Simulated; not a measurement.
`[CH3][GeH2][C]#CF` + H₂Te → `[CH3][GeH2][TeH]` + `C#CF` at 700 K and 1 bar (ligand exchange at a Ge–C bond).

Isolated molecules relaxed with PBE0-D4/def2-TZVP; ΔE leaves out vibrations. CBS: MP2 limit from def2 TZ/QZ plus the TZ coupled-cluster correction, frozen cores. This one scheme is used for every species. Elements past krypton have def2 core potentials. For Ge, Te outer-core shells are correlated without core-valence functions, which leaves a few kJ/mol of doubt a bond. Scalar relativity is left out up to krypton.

```csv
species,CCSD(T)/CBS energy (Eh),H − E (kJ/mol),S (J/(mol·K))
`[CH3][GeH2][C]#CF`,-2292.97901,247.3,469.8
H₂Te,-268.91024,57.2,261.6
`[CH3][GeH2][TeH]`,-2385.52242,224.7,452.7
`C#CF`,-176.38388,89.3,279.4
```

H − E and S are ideal-gas, rigid-rotor, harmonic terms from PBE0-D4/def2-TZVP, for one conformer and one mirror image of each species. 1 Eh = 2625.50 kJ/mol, R = 8.31446 J/(mol·K).

Task: By hand: ΔE, ΔH, ΔS and ΔG.

Result: ΔE = (-2385.52242) + (-176.38388) − (-2292.97901) − (-268.91024) = -0.01705 Eh = -44.8 kJ/mol. Δ(H − E) = 224.7 + 89.3 − 247.3 − 57.2 = 9.5, so ΔH = -35.3 kJ/mol. ΔS = 452.7 + 279.4 − 469.8 − 261.6 = 0.7 J/(mol·K). ΔG = -35.3 − 700 × (0.7)/1000 = -35.8 kJ/mol.

Task: By hand: the equilibrium constant, and the temperature at which ΔG would vanish if ΔH and ΔS stayed fixed.

Result: log₁₀ K = −ΔG/(RT ln 10) = 2.7. ΔH and −TΔS have one sign here, so there is no such temperature. One of them is within its doubt of zero, so this could turn.

The number of gas molecules stays the same, so ΔS is small and ΔH decides. A doubt of 5 kJ/mol in ΔE shifts log₁₀ K by 0.4 here. Other conformers and mirror images would add mixing entropy, several J/(mol·K) or more a flexible species. These are equilibria of isolated gas molecules and say nothing of rates. Largest T1 diagnostic: 0.013 (customary marks: 0.02 for closed shells, 0.045 for open ones).

Wall times of runs on species here (3 to 10 atoms): PBE0-D4/def2-TZVP relaxation (4 runs), 1.4 to 20 s each; PBE0-D4/def2-TZVP vibrational analysis (4 runs), 1.5 s to 1.9 min each. They ran on 2 to 4 threads of various AMD EPYC, Arm Neoverse and Intel Xeon processors (where recorded). Some hosts were shared, and the program was a development build.
